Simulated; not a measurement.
Reactions of C$_{2}$H$_{6}$BBrS, SMILES `CC(Br)BS`.

Calculated with an electronic-structure code (gas phase, PBE0-D4/def2-TZVP geometries, no zero-point term in ΔE). CCSD(T)/CBS is the MP2 limit (def2-TZVPP, def2-QZVPP) plus CCSD(T) − MP2 in def2-TZVPP, frozen cores. This one scheme is used for every species. For Br outer-core shells are correlated without core-valence functions, which leaves a few kJ/mol of doubt a bond. Scalar relativity is left out up to krypton. One conformer a species, not always the lowest. Close contacts that the SMILES don't draw, and that count in the energies: Br···B 2.28 Å in `BC(C)Br`.

Order these by ΔE at CCSD(T)/CBS, lowest first. (Estimate.)
A. `CC(Br)BS` + `CCO` → `CCOBS` + `CCBr`
B. `CC(Br)BS` + `BCCl` → `BCBS` + `CC(Cl)Br`
C. `CC(Br)BS` + CH₄ → `CC(C)Br` + `BS`
D. `CC(Br)BS` + `BOC` → `COBS` + `BC(C)Br`
E. `CC(Br)BS` + HCl → `SBCl` + `CCBr`

A (-1.25 eV), E (-0.78 eV), B (-0.16 eV), D (+0.07 eV), C (+0.43 eV).

Largest T1 diagnostic: 0.015, for `BS`.

Wall-clock times of runs on species here: PBE0-D4/def2-TZVP vibrational analysis (12 runs), 1.5 s to 5.5 min each. They ran on 2 to 4 threads of various AMD EPYC, Arm Neoverse and Intel Xeon processors (where recorded). Some shared hosts; development build.
